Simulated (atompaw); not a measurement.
Logarithmic derivatives: Ra, PAW (atompaw)

| Item | Value |
| --- | --- |
| Element | Ra |
| Generator | atompaw 4.2.0.5 |
| Type | PAW |
| Functional | PBE |
| Relativity | scalar-relativistic |
| Frozen core | [Xe] 4f14 5d10 |
| Valence charge | 10 |
| Reference configuration | 6s2 6p6 6d0 7s1.5 7p0 (charge +0.5) |
| Partial waves | 6s (bound): rc 2.80 bohr; 7s (bound): rc 3.00 bohr; 6p (bound): rc 3.00 bohr; 7p (bound, empty): rc 3.00 bohr; 6d (bound, empty): rc 3.00 bohr; 6d channel at 3.65 Ry: rc 3.00 bohr |
| Local potential | troulliermartins scheme with l = 3 at 0 Ry, radius 2.00 bohr |
| Core correction | smooth core density matched at 2.85 bohr |
| Augmentation charge | sinc compensation charge, radius 2.75 bohr; PAW radius 3.00 bohr; waves and projectors: custom polynom vanderbiltortho |

The phase is arctan(r·u′/u) with u = r·R(r), unwrapped; energies in Ry, scanned from -5 to 5 Ry. A pole is an energy at which the radial function vanishes at the test radius. The pseudo phase is shifted by a multiple of π to meet the all-electron one at the reference energy, and phase errors are pseudo minus all-electron; the curves can meet again beyond the range given. Levels narrower than the energy grid can be missing from the lists of poles.

```tsv
channel	radius (bohr)	reference energy (Ry)	poles, all-electron	poles, pseudo	unbroken range about the reference energy with phases within 0.05 rad	phase error 1 Ry above the reference energy (rad)
s	3.02	-0.40	-2.62, 3.20	-2.62, 2.88	below 3.8	-0.016
p	3.02	-0.20	-0.96, 4.99	-0.96, 4.90	the whole range	+0.002
d	3.02	-0.27	1.23	1.22	below 4.2	-0.001
```

Note: ghost state, extra bound levels that the all-electron valence spectrum of the same l lacks: s at -81.9 eV. A true bound ghost makes a file unfit for plane-wave use.

Phases in the p channel:

| E (Ry) | all-electron | pseudo |
| --- | --- | --- |
| -5.00 | 1.401 | 1.400 |
| -4.52 | 1.388 | 1.388 |
| -4.04 | 1.371 | 1.371 |
| -3.56 | 1.349 | 1.348 |
| -3.08 | 1.314 | 1.314 |
| -2.60 | 1.253 | 1.252 |
| -2.12 | 1.090 | 1.090 |
| -1.64 | -0.221 | -0.221 |
| -1.16 | -1.478 | -1.478 |
| -0.68 | -1.651 | -1.651 |
| -0.20 | -1.740 | -1.740 |
| 0.28 | -1.827 | -1.826 |
| 0.76 | -1.956 | -1.954 |
| 1.24 | -2.242 | -2.233 |
| 1.72 | -3.132 | -3.102 |
| 2.20 | -4.100 | -4.087 |
| 2.68 | -4.411 | -4.407 |
| 3.16 | -4.538 | -4.537 |
| 3.64 | -4.609 | -4.609 |
| 4.12 | -4.655 | -4.657 |
| 4.60 | -4.689 | -4.693 |

The atompaw run behind this needed 41 s on one thread (processor not recorded).
